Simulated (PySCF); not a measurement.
# A ladder of Hamiltonians for Mt(103+) (meitnerium, charge +103)

Occupied: 1s1/2, 2s1/2, 2p1/2. Hartree-Fock calculated with PySCF 2.14 in an even-tempered Gaussian basis (18 s from 40 bohr⁻², ratio 2.3; 16 p from 48 bohr⁻², ratio 2.3), Gaussian nucleus throughout. NR is non-relativistic, sf-X2C the spin-free one-electron X2C Hamiltonian, X2C adds the bare one-electron spin-orbit term, X2C-SNSO screens it by Boettger's factors, DC is four-component Dirac-Coulomb, and the Gaunt term is added at first order (total energies over the DC spinors, levels after relaxing the spinors in that mean field). QED terms are absent. Levels marked empty are virtual spinors of this ion.

| Hamiltonian | E (hartree) | E − E(DC) (hartree) | CPU seconds |
| --- | --- | --- | --- |
| X2C | -21947.8079 | 9.9590 | 0.46 |
| X2C-SNSO | -21931.5172 | 26.2497 | 0.45 |
| DC | -21957.7669 | 0.0000 | 25 |
| DC+Gaunt | -21916.0667 | 41.7002 | 40 |

```json
{"level (eV)": "1s1/2", "X2C": "-193317.4", "X2C-SNSO": "-193330.3", "DC": "-193649.7", "DC+Gaunt": "-192837.9"}
{"level (eV)": "2s1/2", "X2C": "-49190.9", "X2C-SNSO": "-49194.6", "DC": "-49254.0", "DC+Gaunt": "-49154.8"}
{"level (eV)": "2p1/2", "X2C": "-48877.6", "X2C-SNSO": "-48658.3", "DC": "-48753.8", "DC+Gaunt": "-48554.6"}
{"level (eV)": "2p3/2 (empty)", "X2C": "-38299.1", "X2C-SNSO": "-38337.2", "DC": "-38351.5", "DC+Gaunt": "-38280.7"}
{"level (eV)": "3s1/2 (empty)", "X2C": "-20125.9", "X2C-SNSO": "-20126.7", "DC": "-20142.2", "DC+Gaunt": "-20115.4"}
```

Weight of the small component: 1s1/2 0.193, 2s1/2 0.0489, 2p1/2 0.0491, 2p3/2 0.0385, 3s1/2 0.0198.

Koopmans' value for the highest occupied level at DC+Gaunt: 48554.6 eV, against an ionisation energy of 48500 ± 500 eV (theoretical estimate listed by NIST; NIST Atomic Spectra Database, ionization energies); the former lacks relaxation, correlation, QED and recoil.

The whole ladder took 72 s of wall time on 1 thread of AMD EPYC 7R43 64-Core Processor (shared host), launched as `OMP_NUM_THREADS=1 python relrun2.py TASK.json OUT` (a driver that calls PySCF for each Hamiltonian).
